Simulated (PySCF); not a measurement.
Structure from 2D NMR

Compound of formula C₄H₇F₂NSi₂. Correlations simulated from computed shifts and the bond graph:

HSQC (one-bond C–H):
```tsv
δH	δC
5.92	92.1
```

HMBC (two and three bonds, from the bond graph):
```tsv
δH	δC
5.92	180.6, 121.9
5.53	180.6, 121.9, 92.1
4.42	180.6, 123.6, 121.9
```

Carbons without hydrogens: δ 180.6, 123.6, 121.9.

- GFN2-xTB structure
- shielding tensors at PBE0/pcSseg-1 (GIAO)
- code: PySCF
- one averaged value for each set of equivalent atoms, no solvent model, relativity neglected, one conformer

References, each an isolated molecule treated in the same way: $^{1}$H and $^{13}$C vs TMS.

Exchangeable hydrogens are left out of these lists.

Question: Work out the connectivity.

Answer: `N#C/C([SiH3])=C(/CF)[SiH2]F`.

Numbering as in the mapped SMILES `[N:1]#[C:2]/[C:3]([SiH3:4])=[C:5](/[CH2:6][F:7])[SiH2:8][F:9]`; H(Xn) means a hydrogen on atom n.

- δC 180.6 is C5, a fully substituted alkene carbon.
- δC 123.6 is C2, a nitrile carbon.
- δC 121.9 is C3, a fully substituted alkene carbon.
- δC 92.1 is C6, an allylic sp3 CH2 bonded to F (δH 5.92).
- HMBC from δH 5.92 reaches the proton-free carbons C5, C3.
- HMBC from δH 5.53 reaches the proton-free carbons C5, C3.
- HMBC from δH 4.42 reaches the proton-free carbons C5, C2, C3.

This is the structure that produced the data.

Shifts are as computed. Against solution values, carbons near 30 ppm lie about +3 ppm off and those near 130 ppm about +5 ppm. Of 1309 compounds with measured shifts, 239 miss one by over three times the rms of a fit or turn the order of signals round; such compounds aren't used in these exercises.

Time and hardware: the PBE0/pcSseg-1 NMR shielding run behind this (16 atoms in its input) took 77 s on one thread of Arm Neoverse N1, with a peak memory of 0.91 GiB. The host was shared, so the time is rough.
